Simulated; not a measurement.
```yaml
crystal:
  periodic: [false, false, false]
  atoms:
    - {symbol: C, position_ang: [-0.171722, 1.462023, -0.779867]}
    - {symbol: Si, position_ang: [-0.055697, -0.656279, -0.648866]}
    - {symbol: Ga, position_ang: [0.157235, -1.085141, 1.421563]}
    - {symbol: Br, position_ang: [0.068741, 0.479615, 2.943480]}
    - {symbol: H, position_ang: [0.638709, 2.079659, -0.465663]}
    - {symbol: H, position_ang: [-0.091153, 1.718995, -2.155715]}
    - {symbol: H, position_ang: [-1.148515, 1.613481, -0.309149]}
    - {symbol: H, position_ang: [-1.126291, -1.568454, -1.623000]}
    - {symbol: H, position_ang: [1.371257, -0.971839, -1.378977]}
    - {symbol: H, position_ang: [0.437848, -2.584744, 2.393375]}
basis:
  gaussian: {orbitals: aug-pcseg-2, fitting: {mean_field: cc-pVTZ-jkfit}}
hamiltonian: {xc: {name: M06-2X}}
output: {forces: true}
```

```sh
$ dft run in.yaml --threads 4 --pin off --events-out ev --progress --plain --max-ram 10444MiB
```

Problem. How does the program answer? (Best estimate.)

Solution. The calculation gave: The input was rejected before any iteration.
```
Error: YAML parse error: error: line 16 column 19: hamiltonian.xc: no functional is named "M06-2X"; the names, which are not case-sensitive, are SVWN5, SPW92, PBE, PBE0, PBEsol, revPBE, revPBE0, RPBE, rPW86-PBE, HSE06, wPBEh, LC-wPBE, HISS, HF, BLYP, B3LYP, B3LYP5, BHLYP, CAM-B3LYP, r2SCAN, r2SCANh, r2SCAN0, r2SCAN50, B97, wB97, wB97X, wB97X-V, B97M-V, wB97M-V, B2PLYP, B2GP-PLYP, PBE0-DH, PBE-QIDH
14 | basis:
15 |   gaussian: {orbitals: aug-pcseg-2, fitting: {mean_field: cc-pVTZ-jkfit}}
16 | hamiltonian: {xc: {name: M06-2X}}
17 | output: {forces: true}
```

HSE06 is defined as in plane-wave codes.
